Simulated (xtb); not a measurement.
xtb input (GFN1-xTB):

```bash
xtb mol.xyz --gfn 1 --sp --chrg 0 --uhf 1
```
mol.xyz:
```
13

C     -0.07353576    -2.30902151     0.43568013
Si     0.68115316    -0.98115608    -0.66123039
C      2.31470578    -0.37499435     0.03506022
Si    -0.77124626     0.85946212    -0.82481923
Cl    -1.07060914     1.60260299     1.10841154
H      0.61424353    -3.15182074     0.54178042
H     -0.27944899    -1.90864414     1.42985057
H     -1.00988758    -2.68340077     0.01991625
H      0.86763747    -1.50318840    -2.04121440
H      2.77783988     0.36097565    -0.62361443
H      2.16304238     0.09196619     1.01008671
H      3.01163209    -1.20642146     0.16148334
H     -2.13042029     0.56409335    -1.36103211
```

Output:

```
           -------------------------------------------------
          |                Calculation Setup                |
           -------------------------------------------------

           -------------------------------------------------
          |                 G F N 1 - x T B                 |
           -------------------------------------------------

        Reference                      10.1021/acs.jctc.7b00118
      * Hamiltonian:
        H0-scaling (s, p, d)           1.850000    2.250000    2.000000
        zeta-weighting                 0.000000
      * Dispersion:
        s8                             2.400000
        a1                             0.630000
        a2                             5.000000
        s9                             0.000000
      * Repulsion:
        kExp                           1.500000
        rExp                           1.000000
      * Coulomb:
        alpha                          2.000000
        third order                    atomic
        anisotropic                    false
      * Halogen bond correction:
        rad-scale                      1.300000
        damping                        0.440000

          ...................................................
          :                      SETUP                      :
          :.................................................:
          :  # basis functions                  54          :
          :  # atomic orbitals                  51          :
          :  # shells                           29          :
          :  # electrons                        31          :
          :  # halogen bonds                     0          :
          :  max. iterations                   250          :
          :  Hamiltonian                  GFN1-xTB          :
          :  restarted?                      false          :
          :  GBSA solvation                  false          :
          :  PC potential                    false          :
          :  electronic temp.          300.0000000     K    :
          :  accuracy                    1.0000000          :
          :  -> integral cutoff          0.2500000E+02      :
          :  -> integral neglect         0.1000000E-07      :
          :  -> SCF convergence          0.1000000E-05 Eh   :
          :  -> wf. convergence          0.2000000E-04 e    :
          :  Broyden damping             0.4000000          :
          :  net charge                          0          :
          :  unpaired electrons                  1          :
          ...................................................

 iter      E             dE          RMSdq      gap      omega  full diag
   1    -16.6268970 -0.166269E+02  0.696E+00    2.31       0.0  T
   2    -16.6376669 -0.107699E-01  0.420E+00    2.21       1.0  T
   3    -16.6380796 -0.412654E-03  0.317E-01    2.20       1.0  T
   4    -16.6385619 -0.482318E-03  0.803E-02    2.19       1.0  T
   5    -16.6386048 -0.428951E-04  0.132E-02    2.20       2.1  T
   6    -16.6386057 -0.920336E-06  0.499E-03    2.20       5.6  T
   7    -16.6386058 -0.110389E-06  0.104E-03    2.20      26.6  T
   8    -16.6386058 -0.145360E-08  0.261E-04    2.20     106.1  T
   9    -16.6386058 -0.124484E-09  0.731E-05    2.20     379.4  T
  10    -16.6386058 -0.595861E-10  0.970E-06    2.20    2860.4  T

   *** convergence criteria satisfied after 10 iterations ***

         #    Occupation            Energy/Eh            Energy/eV
      -------------------------------------------------------------
         1        2.0000           -0.9067049             -24.6727
       ...           ...                  ...                  ...
        10        2.0000           -0.4861454             -13.2287
        11        2.0000           -0.4809254             -13.0866
        12        2.0000           -0.4750651             -12.9272
        13        2.0000           -0.4535269             -12.3411
        14        2.0000           -0.4425637             -12.0428
        15        2.0000           -0.4126179             -11.2279
        16        1.0000           -0.3143159              -8.5530 (HOMO)
        17                         -0.2334254              -6.3518 (LUMO)
        18                         -0.2090180              -5.6877
        19                         -0.1694119              -4.6099
        20                         -0.1503793              -4.0920
        21                         -0.1315779              -3.5804
       ...                                ...                  ...
        51                          1.4318375              38.9623
      -------------------------------------------------------------
                  HL-Gap            0.0808905 Eh            2.2011 eV
             Fermi-level           -0.3186688 Eh           -8.6714 eV

 SCC (total)                   0 d,  0 h,  0 min,  0.019 sec
 SCC setup                      ...        0 min,  0.000 sec (  0.726%)
 Dispersion                     ...        0 min,  0.000 sec (  0.287%)
 classical contributions        ...        0 min,  0.000 sec (  0.122%)
 integral evaluation            ...        0 min,  0.005 sec ( 25.515%)
 iterations                     ...        0 min,  0.004 sec ( 22.978%)
 molecular gradient             ...        0 min,  0.009 sec ( 48.901%)
 printout                       ...        0 min,  0.000 sec (  1.387%)

         :::::::::::::::::::::::::::::::::::::::::::::::::::::
         ::                     SUMMARY                     ::
         :::::::::::::::::::::::::::::::::::::::::::::::::::::
         :: total energy             -16.488048152453 Eh    ::
         :: gradient norm              0.041831487346 Eh/a0 ::
         :: HOMO-LUMO gap              2.201142020209 eV    ::
         ::.................................................::
         :: SCC energy               -16.638605812185 Eh    ::
         :: -> electrostatic           0.003042978100 Eh    ::
         :: repulsion energy           0.156444399076 Eh    ::
         :: dispersion energy         -0.005886739344 Eh    ::
         :: halogen bond corr.         0.000000000000 Eh    ::
         :: add. restraining           0.000000000000 Eh    ::
         :: total charge               0.000000000000 e     ::
         :::::::::::::::::::::::::::::::::::::::::::::::::::::

           -------------------------------------------------
          |                Property Printout                |
           -------------------------------------------------

    * Orbital Energies and Occupations

         #    Occupation            Energy/Eh            Energy/eV
      -------------------------------------------------------------
         1        2.0000           -0.9067049             -24.6727
       ...           ...                  ...                  ...
         4        2.0000           -0.6015121             -16.3680
         5        2.0000           -0.5628968             -15.3172
         6        2.0000           -0.5228955             -14.2287
         7        2.0000           -0.5213947             -14.1879
         8        2.0000           -0.5140068             -13.9868
         9        2.0000           -0.5122798             -13.9398
        10        2.0000           -0.4861454             -13.2287
        11        2.0000           -0.4809254             -13.0866
        12        2.0000           -0.4750651             -12.9272
        13        2.0000           -0.4535269             -12.3411
        14        2.0000           -0.4425637             -12.0428
        15        2.0000           -0.4126179             -11.2279
        16        1.0000           -0.3143159              -8.5530 (HOMO)
        17                         -0.2334254              -6.3518 (LUMO)
Note: The following floating-point exceptions are signalling: IEEE_DENORMAL
normal termination of xtb
        18                         -0.2090180              -5.6877
        19                         -0.1694119              -4.6099
        20                         -0.1503793              -4.0920
        21                         -0.1315779              -3.5804
        22                         -0.1147165              -3.1216
        23                         -0.1082389              -2.9453
        24                         -0.1020120              -2.7759
        25                         -0.0793949              -2.1604
        26                         -0.0660902              -1.7984
        27                         -0.0589924              -1.6053
       ...                                ...                  ...
        51                          1.4318375              38.9623
      -------------------------------------------------------------
                  HL-Gap            0.0808905 Eh            2.2011 eV
             Fermi-level           -0.3186688 Eh           -8.6714 eV

  Mulliken/CM5 charges         n(s)   n(p)   n(d)
     1C    -0.19006 -0.29810   1.006  3.184  0.000
     2Si    0.18014 -0.01190   1.286  1.881  0.653
     3C    -0.19193 -0.29955   1.004  3.188  0.000
     4Si    0.14394  0.02199   1.422  1.880  0.555
     5Cl   -0.12809 -0.08970   1.894  5.233  0.001
     6H     0.05386  0.10828   0.946  0.000  0.000
     7H     0.05572  0.11088   0.944  0.000  0.000
     8H     0.05379  0.10845   0.946  0.000  0.000
     9H    -0.07208  0.00992   1.072  0.000  0.000
    10H     0.05275  0.10754   0.947  0.000  0.000
    11H     0.05635  0.11161   0.944  0.000  0.000
    12H     0.05509  0.10963   0.945  0.000  0.000
    13H    -0.06948  0.01097   1.069  0.000  0.000

Wiberg/Mayer (AO) data.
largest (>0.10) Wiberg bond orders for each atom

 ---------------------------------------------------------------------------
     #   Z sym  total        # sym  WBO       # sym  WBO       # sym  WBO
 ---------------------------------------------------------------------------
     1   6 C    3.953 --     2 Si   1.039     8 H    0.940     6 H    0.935
                             7 H    0.935
     2  14 Si   4.468 --     4 Si   1.061     3 C    1.043     1 C    1.039
                             9 H    0.904
     3   6 C    3.953 --     2 Si   1.043    10 H    0.939    12 H    0.936
                            11 H    0.935
     4  14 Si   3.533 --     5 Cl   1.384     2 Si   1.061    13 H    0.923
     5  17 Cl   1.466 --     4 Si   1.384
     6   1 H    0.998 --     1 C    0.935
     7   1 H    0.999 --     1 C    0.935
     8   1 H    1.000 --     1 C    0.940
     9   1 H    0.990 --     2 Si   0.904
    10   1 H    0.999 --     3 C    0.939
    11   1 H    0.998 --     3 C    0.935
    12   1 H    0.997 --     3 C    0.936
    13   1 H    1.004 --     4 Si   0.923
 ---------------------------------------------------------------------------

Topologies differ in total number of bonds
Writing topology from bond orders to xtbtopo.mol

 dipole moment from electron density (au)
     X       Y       Z
   0.5221  -0.6156  -0.1354  total (Debye):    2.080

           -------------------------------------------------
          | TOTAL ENERGY              -16.488048152453 Eh   |
          | GRADIENT NORM               0.041831487346 Eh/α |
          | HOMO-LUMO GAP               2.201142020209 eV   |
           -------------------------------------------------

------------------------------------------------------------------------
------------------------------------------------------------------------
 total:
 SCF:
```
